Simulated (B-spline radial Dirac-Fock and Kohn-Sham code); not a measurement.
Method: Dirac-Fock densities. Computed with an atomic code on a B-spline grid.

**Question.** This computed X-ray form factor belongs to an atom or ion in its tabulated ground configuration. Which?

```tsv
sin θ/λ (Å⁻¹)	f₀
0.05	41.971
0.3	40.990
0.45	39.783
0.6	38.191
0.8	35.621
0.9	34.208
1.8	22.008
3	13.969
6	5.869
```

**Answer.** Fm⁵⁸⁺, with 42 electrons in [Kr] 4d6. f₀ tends to the number of electrons as s goes to zero, which the first rows give only roughly, and the rate of fall reflects the nuclear charge, 100.

**Question.** This computed X-ray form factor belongs to an atom or ion in its tabulated ground configuration. Which?

```csv
sin θ/λ (Å⁻¹),f₀
0.05,46.948
0.08,46.868
0.11,46.751
0.34,44.705
0.55,41.354
0.69,38.599
1.76,19.616
2.8,13.146
3.53,10.206
```

**Answer.** Th⁴³⁺, with 47 electrons in [Kr] 4d10 4f1. f₀ tends to the number of electrons as s goes to zero, which the first rows give only roughly, and the rate of fall reflects the nuclear charge, 90.

**Question.** This computed X-ray form factor belongs to an atom or ion in its tabulated ground configuration. Which?

```
sin θ/λ (Å⁻¹)      f₀
          0.1  76.322
         0.73  52.581
         0.91  45.399
         1.14  38.167
         1.42  31.739
         1.77  25.726
         2.76  15.636
          4.3  10.408
         5.37   7.760
```

**Answer.** Sg²⁹⁺, with 77 electrons in [Xe] 4f14 5d9. f₀ tends to the number of electrons as s goes to zero, which the first rows give only roughly, and the rate of fall reflects the nuclear charge, 106.

**Question.** This computed X-ray form factor belongs to an atom or ion in its tabulated ground configuration. Which?

```csv
sin θ/λ (Å⁻¹),f₀
0.05,47.860
0.15,46.762
0.8,27.046
1,22.276
1.4,16.861
1.6,15.240
2,12.509
2.5,9.464
5,4.125
```

**Answer.** Ho¹⁹⁺, with 48 electrons in [Kr] 4d10 4f2. f₀ tends to the number of electrons as s goes to zero, which the first rows give only roughly, and the rate of fall reflects the nuclear charge, 67.

**Question.** This computed X-ray form factor belongs to an atom or ion in its tabulated ground configuration. Which?

```
sin θ/λ (Å⁻¹)      f₀
          0.2  38.635
         0.25  36.580
          0.3  34.388
          0.4  30.041
         0.45  28.047
          0.8  19.097
          1.6  10.016
          3.5   4.197
            5   2.512
```

**Answer.** Sn⁷⁺, with 43 electrons in [Kr] 4d7. f₀ tends to the number of electrons as s goes to zero, which the first rows give only roughly, and the rate of fall reflects the nuclear charge, 50.
